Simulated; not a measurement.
Program: an electronic-structure code.

input.yaml

```yaml
crystal:
  periodic: [false, false, false]
  atoms:
    - { symbol: Ti, position_ang: [0.029726, -0.030393, 0.064271] }
    - { symbol: Cl, position_ang: [-0.231065, 0.366371, 2.266127] }
    - { symbol: F, position_ang: [1.581695, 0.334044, -0.604685] }
    - { symbol: O, position_ang: [-0.931999, 1.26607, -0.566415] }
    - { symbol: H, position_ang: [-1.820954, 1.56914, -0.731756] }
    - { symbol: F, position_ang: [-0.84871, -1.38898, -0.61987] }
    - { symbol: O, position_ang: [1.116771, -1.844628, 0.908019] }
    - { symbol: H, position_ang: [0.643499, -2.635677, 0.645844] }
    - { symbol: H, position_ang: [1.128438, -1.821245, 1.866367] }
basis:
  gaussian: { orbitals: def2-SVP }
hamiltonian:
  xc: { name: BHLYP }
  dispersion: d4
neb:
  order_check: false
  images: 5
  f_tol: 0.03
  max_iterations: 8
  initial_path: linear
  final_atoms:
    - { symbol: Ti, position_ang: [0.029726, -0.030393, 0.064271] }
    - { symbol: Cl, position_ang: [-0.231065, 0.366371, 2.266127] }
    - { symbol: F, position_ang: [1.581695, 0.334044, -0.604685] }
    - { symbol: O, position_ang: [-0.931999, 1.26607, -0.566415] }
    - { symbol: H, position_ang: [-1.820954, 1.56914, -0.731756] }
    - { symbol: F, position_ang: [-0.84871, -1.38898, -0.61987] }
    - { symbol: O, position_ang: [1.116771, -1.844628, 0.908019] }
    - { symbol: H, position_ang: [0.643499, -2.635677, 0.645844] }
    - { symbol: H, position_ang: [1.128438, -1.821245, 1.866367] }
```

Run as:

```bash
$ dft run input.yaml --threads 4 --pin off --max-ram 5120MiB --backend cpu --events-out ev --progress --plain --runs-dir out
```

Task: What does the program answer?

Result: The program refused the input.

```
Error: invalid value for `neb.final_atoms`: is identical to crystal.atoms — the two endpoints must differ for a path to exist
```

The BHLYP-D4/def2-SVP path search behind this (9 atoms in its input) lasted 0.02 s of wall time on 4 threads of Arm Neoverse V1. The host was shared, so the time is rough. The program was a development build.
